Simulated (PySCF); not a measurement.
## Finite-field polarisability of Bi⁺ (bismuth, charge +1)

[Xe] 4f14 5d10 6s2 6p2, high-spin 3P determinant. Calculation: PySCF 2.14, in aug-cc-pVTZ-PP with one added diffuse shell each of d, f type with ECP60MDF (6s5p5d3f, 67 functions); scalar relativity through the core potential. Frozen: 5s2 5p6 5d10. Energy changes in a uniform field (μhartree):

```
axis  F (au)        HF       MP2      CCSD   CCSD(T)
   x  0.0029  -102.077  -102.263  -102.358  -102.429
   x  0.0058  -408.424  -409.173  -409.549  -409.831
   y  0.0026   -99.475   -99.698   -99.884   -99.956
   y  0.0052  -398.139  -399.029  -399.773  -400.062
```

By symmetry the remaining axis equals y.

Question: Derive α along x at CCSD(T) from the two fields.

Answer: With ΔE = −αF²/2 − γF⁴/24, α = −(16 ΔE(F) − ΔE(2F))/(6F²) = 24.36 bohr³.

Question: And the mean polarisability at each level?

Answer: The components xx, yy, zz at CCSD(T) are 24.36, 29.57, 29.57, the third axis being equal by symmetry to one of the two computed. Means: HF 27.71, MP2 27.77, CCSD 27.81, CCSD(T) 27.83 bohr³.

Spin-orbit coupling is strong in this species (close to jj coupling), so the high-spin LS determinant is a model state, not a physical level.
